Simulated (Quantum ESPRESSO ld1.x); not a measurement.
Values are calculated unless marked as measured or tabulated.
Question: The mean radii <r> (bohr) of the occupied orbitals of an atom or ion are listed with their occupations. Code: ld1.x of Quantum ESPRESSO 7.5. Model: Dirac Kohn-Sham, PBE, spin-unpolarised, spherical densities, point nucleus.

orbital  occ.      <r>
1s1/2       2  0.01236
2s1/2       2  0.05058
2p1/2       2  0.04057
2p3/2       4  0.05134
3s1/2       2   0.1253
3p1/2       1   0.1163
3p3/2       2   0.1326

Name the element and its charge. Open shells, if any, are shared by 2j + 1.

Answer: Z = 98, californium, charge +83: Cf83+ in [Ne] 3s2 3p3. The 1s radius gives Z: for a bare nucleus <r> = (2 gamma + 1)/(2Z) with gamma = sqrt(1 - (Z/c)^2), 0.01223 bohr for Z = 98, and screening makes it slightly larger (0.01236 here). The occupations add up to 15, and the charge is Z minus that.

Run time: the calculation behind this took 0.88 s (wall time) on one thread (processor not recorded).
